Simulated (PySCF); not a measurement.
CH$_{3}$BeFO, singlet, at a GFN2-xTB geometry (such geometries of metal compounds can be far from the true shape); PySCF with HF/6-31G, IEF-PCM(water).

This input is right and runs as meant.

The PySCF input:
```python
from pyscf import gto, scf, solvent

mol = gto.M(
    atom='''
Be   -0.50170052    0.21775493    0.59373805
F    -1.37139021    0.54353564    1.62744781
O     0.34935493   -0.12746198   -0.41553657
C     1.20617691   -0.49362905   -1.43003884
H     1.57146220    0.39576392   -1.95304373
H     2.06092456   -1.03979844   -1.01878504
H     0.68502638   -1.13733582   -2.14562809
''',
    basis='6-31g',
    verbose=4,
)

mf = scf.RHF(mol)
mf = mf.PCM()
mf.with_solvent.method = 'IEF-PCM'
mf.with_solvent.eps = 78.3553
mf.kernel()
```

It converges to -228.63240 Eh.

Edit:
```diff
 mf = scf.RHF(mol)
-mf = mf.PCM()
-mf.with_solvent.method = 'IEF-PCM'
-mf.with_solvent.eps = 78.3553
+mf.PCM()
 mf.kernel()
```

Q: Predict the outcome of the edited job.

A: mf.PCM() returns a new object, which wasn't kept. The run ends without an error, but with the wrong result: -228.62103 Eh against -228.63240 Eh for the correct input (7.13 kcal/mol).

Edit:
```diff
 mf.with_solvent.method = 'IEF-PCM'
-mf.with_solvent.eps = 78.3553
+mf.with_solvent.eps = 'water'
 mf.kernel()
```

Q: Predict the outcome of the edited job.

A: Eps was given the solvent's name. The program stops before any SCF cycle: `TypeError: unsupported operand type(s) for -: 'str' and 'float'`.
